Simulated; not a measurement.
Reactions of CH5F2NOSi (`CO[Si](N)(F)F`).

Isolated molecules relaxed with PBE0-D4/def2-TZVP; ΔE leaves out vibrations. CCSD(T)/CBS adds triple-zeta CCSD(T) − MP2 to the extrapolated MP2 energy (def2 sets, frozen cores). This one scheme is used for every species. DFT in def2-TZVPP. Open shells (•) are unrestricted, without spin–orbit coupling. For Ge, Mg outer-core shells are correlated without core-valence functions, which leaves a few kJ/mol of doubt a bond. Scalar relativity is left out up to krypton. Each species was taken in one conformer, which may not be the lowest.

```json
{"reaction": "`CO[Si](N)(F)F` → `N[C@@H](F)[Si@@H](O)F`", "CCSD(T)/CBS(def2) (kcal/mol)": "67.8"}
{"reaction": "`CO[Si](N)(F)F` + H₂O → `N[Si](O)(F)F` + CH₃OH", "CCSD(T)/CBS(def2) (kcal/mol)": "0.9"}
{"reaction": "`CO[Si](N)(F)F` + `C[S][Zn][OH]` → `CO[Si](O)(F)F` + `C[S][Zn][NH2]`", "CCSD(T)/CBS(def2) (kcal/mol)": "-4.1"}
{"reaction": "`CO[Si](N)(F)F` + `[SH][GeH3]` → `CO[Si](F)(F)S` + `[NH2][GeH3]`", "CCSD(T)/CBS(def2) (kcal/mol)": "15.0"}
{"reaction": "`CO[Si](N)(F)F` + `C[S][Mg][O][SiH3]` → `CO[Si](F)(F)SC` + `[NH2][Mg][O][SiH3]`", "CCSD(T)/CBS(def2) (kcal/mol)": "16.9"}
{"reaction": "`CO[Si](N)(F)F` → `NC(F)O[SiH2]F`", "CCSD(T)/CBS(def2) (kcal/mol)": "?"}
{"reaction": "`CO[Si](N)(F)F` → `C[O]`• + `N[Si](F)F`•", "CCSD(T)/CBS(def2) (kcal/mol)": "132.0"}
{"reaction": "`CO[Si](N)(F)F` → `[CH3]`• + `N[Si]([O])(F)F`•", "CCSD(T)/CBS(def2) (kcal/mol)": "103.8"}
{"reaction": "`CO[Si](N)(F)F` + `C=C1C=C1O` → `C=C1C=C1OC` + `N[Si](O)(F)F`", "CCSD(T)/CBS(def2) (kcal/mol)": "?"}
{"reaction": "`CO[Si](N)(F)F` + `N[SiH2]S` → `N[SiH2]S[Si](N)(F)F` + CH₃OH", "CCSD(T)/CBS(def2) (kcal/mol)": "?"}
```

Question: Fill in the missing values. (Best estimate.)

Answer: The calculation gave: `CO[Si](N)(F)F` → `NC(F)O[SiH2]F`: +73.9 kcal/mol; `CO[Si](N)(F)F` + `C=C1C=C1O` → `C=C1C=C1OC` + `N[Si](O)(F)F`: -3.4 kcal/mol; `CO[Si](N)(F)F` + `N[SiH2]S` → `N[SiH2]S[Si](N)(F)F` + CH₃OH: +9.9 kcal/mol.

Largest T1 diagnostic: 0.023, for `N[Si]([O])(F)F`•.

Wall-clock times of runs on species here (3 to 13 atoms): PBE0-D4/def2-TZVPP single point (23 runs), 0.2 to 6 s each on 2 to 4 threads, plus one NVIDIA H100 GPU for 2 of the runs; PBE0-D4/def2-TZVP vibrational analysis (17 runs), 0.8 s to 4.9 min each on 2 to 4 threads, plus one NVIDIA H100 GPU for one of the runs. They ran on various AMD EPYC, Arm Neoverse and Intel Xeon processors (where recorded). Some hosts and some GPUs were shared, and the program was a development build.
